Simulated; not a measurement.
All-electron atom: the lead ion Pb4+ in [Xe] 4f14 5d10. Calculated with a radial shooting solver on a logarithmic mesh with Libxc functionals: scalar-relativistic Kohn-Sham, PBE, spin-polarised, spherical densities, point nucleus.

Normalised radial functions P(r) = r R(r), r in bohr:

```
   r/bohr * 5d (the largest magnitude, 0.969, reaches the edge; | marks zero)
 0.002652                             *
 0.003565                             *
 0.004793                             *
 0.006444                             *
 0.008595                             *
  0.01156                             *
  0.01554                             *
  0.02072                             |*
  0.02786                             | *
  0.03745                             |  *
  0.04996                             |    *
  0.06716                             |       *
   0.0903                             |        *
   0.1214                             |        *
   0.1619                             |   *
   0.2177                       *     |
   0.2927                *            |
   0.3904                 *           |
   0.5249                             *
   0.7057                             |                *
   0.9412                             |                          *
    1.265                             |                         *
    1.701                             |                 *
    2.287                             |        *
    3.051                             |  *
    4.102                             *
    5.514                             *
```

5d: eigenvalue -61.669 eV, 2 radial nodes at r = 0.183, 0.522 bohr, <r> = 1.26 bohr, 90 % of the charge inside 1.88 bohr.

Cost: the run behind this needed 0.34 s of wall time on one thread (processor not recorded).
